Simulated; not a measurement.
# A basis-limit estimate, worked out

An elementary step of CH7BFNSi, singlet (CH₇BFNSi ([CH3][NH][B]([F])[SiH3]) → CH₅BFNSi ([CH3][N]1[SiH2][B]1[F]) + H₂; bonds formed: Si2–N3, H5–H7; bonds broken: Si2–H7, N3–H5). “Start” is the structure reached by relaxing down from the saddle towards the reactants; PBE0-D4/def2-TZVP structures. The saddle:

| atom | x (Å) | y (Å) | z (Å) |
| --- | --- | --- | --- |
| B1 | 0.3731 | -0.0111 | 1.2387 |
| Si2 | 1.2470 | 1.2923 | 0.0625 |
| N3 | -0.2256 | -0.4150 | 0.0877 |
| C4 | -1.1212 | -1.5150 | -0.1774 |
| H5 | -0.2147 | 1.0636 | -0.9303 |
| F6 | 0.3606 | -0.4138 | 2.5131 |
| H7 | 0.0124 | 1.8234 | -1.1768 |
| H8 | 1.4365 | 2.7826 | 0.1221 |
| H9 | 2.2341 | 0.8396 | -0.9484 |
| H10 | -2.0434 | -1.1601 | -0.6505 |
| H11 | -0.6591 | -2.2256 | -0.8710 |
| H12 | -1.4000 | -2.0608 | 0.7301 |

Program: an electronic-structure code. Basis: def2-TZVPP and def2-QZVPP. Cores are frozen in the correlated methods.

Energies in eV:

| quantity | saddle | start |
| --- | --- | --- |
| Hartree–Fock, triple zeta (X = 3) | -13863.77157 | -13868.07303 |
| Hartree–Fock, quadruple zeta (X = 4) | -13864.30494 | -13868.59384 |
| MP2 correlation, X = 3 | -24.21377 | -23.38244 |
| MP2 correlation, X = 4 | -26.01631 | -25.17626 |
| CCSD(T) correlation, X = 3 | -26.26749 | -25.56544 |

Task: Work out the barrier at the basis limit: extrapolate Hartree–Fock as E(X) = E∞ + A exp(−7.88 √X) and the MP2 correlation as E(X) = E∞ + B X^−2.97 (the exponents that Neese and Valeev fitted for def2-TZVPP and QZVPP), then add CCSD(T) − MP2 in triple zeta.

Result: Each step is linear, so take the differences first (saddle − start): Hartree–Fock 4.30146 (X = 3) and 4.28890 (X = 4); MP2 correlation -0.83133 and -0.84005; CCSD(T) correlation -0.70205.
Two points give E∞ = E(4) + w [E(4) − E(3)], with w = 1/(exp(7.88 (2 − √3)) − 1) = 0.1377 for Hartree–Fock and w = 1/((4/3)^2.97 − 1) = 0.7407 for the correlation.
Hartree–Fock: 4.28890 + 0.1377 × (-0.01256) = 4.2872 eV.
MP2 correlation: -0.84005 + 0.7407 × (-0.00872) = -0.8465 eV.
CCSD(T) − MP2: -0.70205 − (-0.83133) = 0.1293 eV.
Sum: 4.2872 + (-0.8465) + 0.1293 = 3.5700 eV, or 82.33 kcal/mol. Plain CCSD(T) in triple zeta gives 3.5994 eV, so the larger basis shifts the result by -0.0294 eV.

The T1 diagnostic stays at or below 0.015.

Labels in which every atom is bracketed show which atoms are joined, not bond orders.

For scale, one of the runs: CCSD(T)/def2-TZVPP, 264 basis functions, launched by `dft run in.yaml --threads 8 --pin off --events-out ev --progress --plain --max-ram 19148MiB`. The run took 96 s on 8 CPU threads of an Intel Xeon Platinum 8259CL (shared host), with 6.6 GiB of host memory at its peak.
